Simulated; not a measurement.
`CO[SiH2]BO` + `[AlH3]` → `OB[SiH2][AlH2]` + CH₃OH  (formal exchange of groups at the Si–O bond)

Calculated with an electronic-structure code (gas phase, PBE0-D4/def2-TZVP geometries, no zero-point term in ΔE). CBS: MP2 limit from def2 TZ/QZ plus the TZ coupled-cluster correction, frozen cores. This one scheme is used for every species. Functionals use def2-TZVPP. B3LYP here is the variant with VWN-RPA as its local correlation; programs differ in this. One conformer a species, not always the lowest.

Is it downhill or uphill in electronic energy at CCSD(T)/CBS, and by how much? (An estimate is asked.)

The program gave: Uphill: ΔE = +78.4 kJ/mol.

What do these levels give: PBE0-D4, B3LYP-D4, ωB97X-V, ωB97M-V, B2PLYP, r2SCAN, PBE0, HF/def2-TZVPP, CCSD/def2-TZVPP, SCS-MP2/def2-QZVPP, MP2/CBS(def2), CCSD/CBS(def2)? (An estimate is asked.)

The calculation gave: PBE0-D4 60.7, B3LYP-D4 81.4, ωB97X-V 81.5, ωB97M-V 86.0, B2PLYP 83.3, r2SCAN 71.1, PBE0 58.8, HF/def2-TZVPP 96.2, CCSD/def2-TZVPP 80.1, SCS-MP2/def2-QZVPP 91.1, MP2/CBS(def2) 87.3, CCSD/CBS(def2) 80.4 kJ/mol.

Largest T1 diagnostic among the species: 0.015.

The D4 term adds +3.6 kJ/mol with B3LYP and +1.9 kJ/mol with PBE0; it sums over pairs of atoms, weighted by their polarisabilities, and B3LYP, whose exchange is more repulsive, gets the larger term. From PBE to PBE0 (25 % exact exchange), in def2-TZVPP and without D4, ΔE moves by +6.0 kJ/mol. In def2-TZVPP, CCSD(T) changes the Hartree–Fock value by −18.1 kJ/mol (the triples alone add −2.0 kJ/mol) and MP2 changes it by −9.2 kJ/mol.

Wall times of runs on species here (4 to 12 atoms): PBE0-D4/def2-TZVPP single point (4 runs), 0.35 to 3.1 s each on 2 to 4 threads; B97M-V/def2-TZVPP single point (3 runs), 1 to 4.4 s each on 2 threads; MP2/def2-QZVPP single point (2 runs), 9 to 24 s each on 2 to 4 threads; CCSD(T)/def2-QZVPP single point (2 runs), 4.9 to 87 s each on 2 threads. They ran on AMD EPYC 9B45 or Arm Neoverse V1 (where recorded). Some hosts were shared, so the times are rough. The program was a development build.
